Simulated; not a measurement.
## Ligand exchange: SiH2(CH3)2 + InH2I → SiH(CH3)2I + InH3

Species: SiH2(CH3)2 (dimethylsilane), singlet; InH2I `[InH2][I]`, singlet; SiH(CH3)2I, singlet; InH3 `[InH3]`, singlet. The partners trade H for I: Si–H and In–I bonds give way to Si–I and In–H.

Shapes, held fixed at every level: PBE0-D4/def2-TZVP. Programs: an electronic-structure code. The zero-point and thermal change to 298 K, harmonic and unscaled (PBE0-D4/def2-TZVP), is -5.1 kJ/mol.

Estimate ΔH(298 K) of this reaction.

The highest level, CCSD(T)/def2-TZVPP, gives ΔH(298 K) = +56.3 kJ/mol; the levels span +54.1 to +77.6. The column of differences is taken from that level and isn't an error. No measured value is set beside it here. For atoms past krypton def2 sets carry core potentials with scalar relativity. Correlated rows may include outer-core shells of I, In, which these sets cover unevenly.

```tsv
level	kind	ΔH(298 K) (kJ/mol)	less CCSD(T)/def2-TZVPP
HF/def2-SVP	Hartree–Fock	+77.6	+21.3
HF/def2-TZVPP	Hartree–Fock	+73.1	+16.8
B3LYP-D4/def2-TZVPP	global hybrid	+57.8	+1.5
PBE0-D4/def2-TZVPP	global hybrid	+54.1	-2.2
B2PLYP/def2-TZVPP	double hybrid	+62.5	+6.2
MP2/def2-TZVPP	perturbation theory	+55.3	-1.0
CCSD(T)/def2-SVP	coupled cluster or CI	+69.4	+13.1
CCSD(T)/def2-TZVPP	coupled cluster or CI	+56.3	0.0
```

Timing: 24 timed runs behind this (inputs of 4 to 11 atoms) took 0.6 s to 3.8 min of wall time each (median 3.8 s), on 2 to 4 threads of Arm Neoverse V2 (where recorded). Some hosts were shared with other jobs. The program was a development build.
